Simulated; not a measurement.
Reactions of H8N2O3Si2 (`N[SiH2]O[Si](N)(O)O`).

Gas-phase electronic energies from the program, PBE0-D4/def2-TZVP geometries. CBS: MP2 limit from def2 TZ/QZ plus the TZ coupled-cluster correction, frozen cores. This one scheme is used for every species. No spin–orbit coupling; open shells (•) take unrestricted orbitals. Elements past krypton have def2 core potentials. For In outer-core shells are correlated without core-valence functions, which leaves a few kJ/mol of doubt a bond. Each species was taken in one conformer, which may not be the lowest. Close contacts that the SMILES don't draw, and that count in the energies: In···N 2.39 Å in `N[SiH2][NH][InH2]`.

**Question.** Order these by ΔE at CCSD(T)/CBS, lowest first. (An estimate is asked.)
A. `N[SiH2]O[Si](N)(O)O` + `[InH3]` → `N[SiH2][InH2]` + `N[Si](O)(O)O`
B. `N[SiH2]O[Si](N)(O)O` + `[NH2][InH2]` → `N[SiH2][NH][InH2]` + `N[Si](O)(O)O`
C. `N[SiH2]O[Si](N)(O)O` + `C[Si](N)(Cl)Cl` → `N[SiH2][Si](N)(Cl)Cl` + `CO[Si](N)(O)O`
D. `N[SiH2]O[Si](N)(O)O` + `C=N` → `C=N[SiH2]N` + `N[Si](O)(O)O`
E. `N[SiH2]O[Si](N)(O)O` → `N[SiH2][O]`• + `N[Si](O)O`•
F. `N[SiH2]O[Si](N)(O)O` + H₂ → `N[SiH2]O[SiH](N)O` + H₂O
G. `N[SiH2]O[Si](N)(O)O` + `CC(C)=O` → `CC(=O)[SiH2]N` + `CO[Si](N)(O)O`
H. `N[SiH2]O[Si](N)(O)O` + `COCO` → `CO[Si](N)(O)O` + `N[SiH2]OCO`

**Answer.** B (+0.28 eV), H (+0.41 eV), D (+0.86 eV), F (+1.02 eV), A (+1.11 eV), G (+2.40 eV), C (+2.56 eV), E (+6.41 eV).

Largest T1 diagnostic: 0.018, for `N[SiH2][O]`•.

Wall-clock times of runs on species here (2 to 15 atoms): PBE0-D4/def2-TZVP relaxation (20 runs), 0.15 s to 2.1 min each on 2 to 4 threads, plus one NVIDIA H100 GPU for 4 of the runs; PBE0-D4/def2-TZVP vibrational analysis (13 runs), 0.15 s to 4.5 min each on 2 to 4 threads. They ran on various AMD EPYC, Arm Neoverse and Intel Xeon processors (where recorded). Some hosts and some GPUs were shared, so the times are rough. The program was a development build.
